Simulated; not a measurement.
Ligand-field states of trans-NiI2(SMe2)2 (C4H12I2NiS2) at its PBE-D4/def2-SVP geometry (relaxed as a singlet).

```xyz
21

Ni    0.011   -0.094   -0.042
I    -2.354    0.037    0.829
S     0.954   -0.324    1.953
C     0.879   -2.137    2.150
C    -0.056    0.156    3.399
H    -0.170   -2.480    2.073
H     1.314   -2.411    3.131
H     1.486   -2.565    1.332
H    -1.037   -0.352    3.403
H     0.540   -0.084    4.302
H    -0.213    1.248    3.332
I     2.351   -0.416   -0.923
S    -0.923    0.250   -2.026
C     0.128    0.006   -3.501
C    -0.954    2.075   -2.017
H     1.080    0.564   -3.427
H    -0.470    0.326   -4.377
H     0.347   -1.075   -3.567
H     0.071    2.469   -1.874
H    -1.380    2.433   -2.975
H    -1.604    2.374   -1.175
```

CASSCF(8,5) on the Ni 3d shell in def2-SVP, averaged with equal weights over 10 triplets and 15 singlets, then SC-NEVPT2; no spin–orbit coupling. The space holds no ligand orbitals and no second d shell, so covalent complexes are described poorly.

Question: Estimate the states' energies above the lowest.

Answer: 
```
     state  CASSCF (cm⁻¹)  NEVPT2 (cm⁻¹)
 triplet 1              0            118
 triplet 2            190              0
 triplet 3           2220           3171
 triplet 4           6415           8673
 triplet 5          10049          16056
 triplet 6          10333          16791
 triplet 7          10762          17352
 triplet 8          21202          22602
 triplet 9          27949          31450
triplet 10          28686          32155
 singlet 1           9703           1361
 singlet 2          16530          14550
 singlet 3          16836          15454
 singlet 4          18232          17387
 singlet 5          21009          19034
 singlet 6          26238          30793
 singlet 7          28714          32584
 singlet 8          30388          33672
 singlet 9          31633          35698
singlet 10          33091          36805
singlet 11          34998          39456
singlet 12          35111          39696
singlet 13          36094          41080
singlet 14          36203          41288
singlet 15          67023          64947
```
The lowest NEVPT2 state is a triplet. Hardware: 2 threads of AMD EPYC 7R13 on a shared host and a share (18 GiB) of an NVIDIA H100 80GB HBM3. Wall time 2.9 min, peak host memory 1.9 GiB.
